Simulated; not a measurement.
Reactions of `CCOCOCC`.

Computed with an electronic-structure code on PBE0-D4/def2-TZVP structures; ΔE is electronic, products minus reactants. CCSD(T)/CBS adds triple-zeta CCSD(T) − MP2 to the extrapolated MP2 energy (def2 sets, frozen cores). This one scheme is used for every species, atoms too. No spin–orbit coupling; open shells (•) take unrestricted orbitals. Spin–orbit coupling would lower the free atoms: a little for C, O. Each species was taken in one conformer, which may not be the lowest.

| reaction | HF/CBS(def2) (kJ/mol) | CCSD(T)/CBS(def2) (kJ/mol) |
| --- | --- | --- |
| `CCOCOCC` + H₂ → `CCOC` + `CCO` | -83 | -60 |
| `CCOCOCC` + NH₃ → `CCOCN` + `CCO` | -7 | 4 |
| `CCOCOCC` + H–F → `CCOCF` + `CCO` | -20 | 8 |
| `CCOCOCC` + `CCC(=O)O` → `CCOCOC(=O)CC` + `CCO` | 8 | 11 |
| `CCOCOCC` → 5 C• + 12 H• + 2 O• | 5468 | 7458 |

Largest T1 diagnostic: 0.014, for `CCC(=O)O`.

Wall times of runs on species here: PBE0-D4/def2-TZVP vibrational analysis (7 runs), 0.15 s to 5.2 min each. They ran on 2 to 4 threads of various AMD EPYC and Arm Neoverse processors (where recorded). Some shared hosts; development build.
